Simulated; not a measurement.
Consider the redistribution: `C[O][SnH2][S]C` + `C[SiH2][Al]([F])[Cl]` → `C[O][SnH]([Cl])[S]C` + `C[SiH2][AlH][F]`.

Isolated molecules relaxed with PBE0-D4/def2-TZVP; ΔE leaves out vibrations. CCSD(T)/CBS adds triple-zeta CCSD(T) − MP2 to the extrapolated MP2 energy (def2 sets, frozen cores). Functionals use def2-TZVPP. B3LYP here is the variant with VWN-RPA as its local correlation; programs differ in this. Elements past krypton have def2 core potentials. For Sn outer-core shells are correlated without core-valence functions, which leaves a few kJ/mol of doubt a bond. One conformer a species, not always the lowest.

`C[O][SnH2][S]C`:

Z-matrix (Å, degrees):
```
C
O 1 1.403
H 1 1.100 2 112.9
H 1 1.099 2 112.3 3 122.1
H 1 1.094 2 108.4 3 -119.1
Sn 2 1.970 1 119.8 3 -46.5
S 6 2.373 2 103.6 1 152.7
H 6 1.705 2 110.5 1 -89.8
H 6 1.714 2 104.5 1 34.0
C 7 1.820 6 98.6 2 -54.1
H 10 1.090 7 106.4 6 174.5
H 10 1.089 7 110.8 6 56.0
H 10 1.090 7 111.4 6 -67.1
```

`C[SiH2][Al]([F])[Cl]`:

```xyz
10

C    -0.150   -0.490   -1.583
Si   -0.195    0.746   -0.171
Al    0.379   -0.246    1.980
F     0.736   -1.850    2.103
Cl    0.452    0.853    3.759
H    -0.855   -1.305   -1.409
H    -0.415   -0.003   -2.524
H     0.846   -0.923   -1.689
H     0.755    1.868   -0.422
H    -1.552    1.350   -0.044
```

`C[O][SnH]([Cl])[S]C`:

Z-matrix (Å, degrees):
```
C
O 1 1.411
H 1 1.096 2 111.8
H 1 1.097 2 112.4 3 122.1
H 1 1.093 2 107.7 3 -118.8
Sn 2 1.945 1 120.6 3 -67.6
S 6 2.380 2 107.6 1 -56.7
Cl 6 2.337 2 108.1 1 58.0
H 6 1.697 2 106.3 1 174.2
C 7 1.819 6 101.1 2 150.1
H 10 1.088 7 111.2 6 -52.5
H 10 1.089 7 111.5 6 71.0
H 10 1.090 7 105.7 6 -170.8
```

`C[SiH2][AlH][F]`:

```xyz
10

C     0.208   -1.488   -0.647
Si   -0.784   -0.035    0.024
Al    0.626    1.835    0.754
F    -0.137    3.147    1.415
H    -0.457   -2.294   -0.965
H     0.883   -1.885    0.114
H     0.811   -1.187   -1.507
H    -1.624   -0.488    1.172
H    -1.730    0.451   -1.024
H     2.205    1.943    0.664
```

(1) Is it downhill or uphill in electronic energy at CCSD(T)/CBS, and by how much? (Best estimate.)

(2) What do these levels give: PBE0-D4, B3LYP-D4, ωB97M-V, B2PLYP, r2SCAN, PBE0, HF/def2-TZVPP, MP2/def2-TZVPP, CCSD(T)/def2-TZVPP, HF/def2-QZVPP, MP2/def2-QZVPP, SCS-MP2/def2-QZVPP? (Estimate.)

Largest T1 diagnostic among the species: 0.013.

## Answers

(1) Computed: Uphill: ΔE = +67.4 kJ/mol.

(2) Computed: PBE0-D4 69.7, B3LYP-D4 66.3, ωB97M-V 71.4, B2PLYP 71.0, r2SCAN 72.2, PBE0 72.1, HF/def2-TZVPP 72.3, MP2/def2-TZVPP 72.9, CCSD(T)/def2-TZVPP 73.4, HF/def2-QZVPP 71.0, MP2/def2-QZVPP 68.9, SCS-MP2/def2-QZVPP 67.8 kJ/mol.

The D4 term adds −4.1 kJ/mol with B3LYP and −2.4 kJ/mol with PBE0; it sums over pairs of atoms, weighted by their polarisabilities, and B3LYP, whose exchange is more repulsive, gets the larger term. From PBE to PBE0 (25 % exact exchange), in def2-TZVPP and without D4, ΔE moves by +3.6 kJ/mol.

Wall-clock times of runs on species here (10 to 13 atoms): PBE0-D4/def2-TZVPP single point (4 runs), 3 to 5.5 s each on 2 to 4 threads, plus one NVIDIA H100 GPU for 2 of the runs; B3LYP-D4/def2-TZVPP single point (4 runs), 3.3 to 8 s each on 2 to 4 threads, plus one NVIDIA H100 GPU for 2 of the runs; B97M-V/def2-TZVPP single point, 13 s on 2 threads; MP2/def2-QZVPP single point (4 runs), 5.5 to 27 s each on 2 to 4 threads, plus one NVIDIA H100 GPU for 2 of the runs; CCSD(T)/def2-TZVPP single point (4 runs), 8 s to 2.5 min each on 2 to 4 threads, plus one NVIDIA H100 GPU for 2 of the runs; PBE0-D4/def2-TZVP vibrational analysis, 2.8 min on 2 threads. They ran on AMD EPYC 7R13 or Arm Neoverse V1. The hosts and some GPUs were shared with other jobs. The program was a development build.
